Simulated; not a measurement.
The same redistribution along the group Ti, Zr, Hf.

Gas-phase electronic energies from the program, PBE0-D4/def2-TZVP geometries. CCSD(T)/CBS is the MP2 limit (def2-TZVPP, def2-QZVPP) plus CCSD(T) − MP2 in def2-TZVPP, frozen cores. Functionals use def2-TZVPP. B3LYP here is the variant with VWN-RPA as its local correlation; programs differ in this. Elements past krypton have def2 core potentials. For Hf, Ti, Zr outer-core shells are correlated without core-valence functions, which leaves a few kJ/mol of doubt a bond. Scalar relativity is left out up to krypton. One conformer a species, not always the lowest.

```json
{"reaction": "`C#[C][Ti]([F])([F])[F]` + `C[SiH2]BO` → `[OH][Ti]([F])([F])[F]` + `C#CB[SiH2]C`", "PBE-D4 (kJ/mol)": "-32", "B3LYP-D4 (kJ/mol)": "-31", "HF/CBS(def2) (kJ/mol)": "-27"}
{"reaction": "`C#[C][Zr]([F])([F])[F]` + `C[SiH2]BO` → `[OH][Zr]([F])([F])[F]` + `C#CB[SiH2]C`", "PBE-D4 (kJ/mol)": "-34", "B3LYP-D4 (kJ/mol)": "-35", "HF/CBS(def2) (kJ/mol)": "-29"}
{"reaction": "`C#[C][Hf]([F])([F])[F]` + `C[SiH2]BO` → `[OH][Hf]([F])([F])[F]` + `C#CB[SiH2]C`", "PBE-D4 (kJ/mol)": "-29", "B3LYP-D4 (kJ/mol)": "-31", "HF/CBS(def2) (kJ/mol)": "-25"}
```

(1) Give the CCSD(T)/CBS values in the same order. (An estimate is asked.)

Largest T1 diagnostic: 0.023, for `[OH][Ti]([F])([F])[F]`.

## Answers

(1) Computed: -24, -30, -25 kJ/mol.

Wall-clock times of runs on species here (6 to 12 atoms): PBE-D4/def2-TZVPP single point (8 runs), 1.3 to 3.5 s each; CCSD(T)/def2-TZVPP single point (8 runs), 55 s to 7.1 min each. They ran on 2 to 4 threads of various AMD EPYC, Arm Neoverse and Intel Xeon processors. The hosts were shared with other jobs. The program was a development build.
